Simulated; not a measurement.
Series: paddlewheels M2(formate)4. All species are isolated molecules in the gas phase. Each species was relaxed from one start; no search for lower structures was made at this level. Multiplicities of some members were assumed. In the def2 sets, heavy atoms carry core potentials.

Calculation: the program with PBE-D3(BJ)/def2-TZVP // r2SCAN-D4/def2-SVP.

| species | LUMO (eV) | vertical ionisation energy (Delta-SCF) (eV) | dipole moment (D) | HOMO (eV) |
|---|---|---|---|---|
| MoMo, multiplicity 1 (Mo2(HCO2)4) | -2.49 | [?] | 0.00 | -4.84 |
| WW, multiplicity 1 (W2(HCO2)4) | -1.80 | [?] | [?] | [?] |
| MoW, multiplicity 1 | -2.14 | 7.01 | [?] | -4.62 |
| RhRh, multiplicity 1 | -4.04 | 7.69 | 0.00 | -5.05 |
| CuCu, multiplicity 3 (Cu2(HCO2)4) | – | – | 0.00 | – |
| ZnZn, multiplicity 1 (Zn2(HCO2)4) | -1.48 | 9.07 | 0.00 | -6.71 |

Task: Fill in the missing entries.

Result: 
- MoMo, multiplicity 1 (Mo2(HCO2)4), vertical ionisation energy (Delta-SCF) (eV): 7.29
- WW, multiplicity 1 (W2(HCO2)4), vertical ionisation energy (Delta-SCF) (eV): 6.79
- WW, multiplicity 1 (W2(HCO2)4), dipole moment (D): 0.00
- WW, multiplicity 1 (W2(HCO2)4), HOMO (eV): -4.44
- MoW, multiplicity 1, dipole moment (D): 0.21
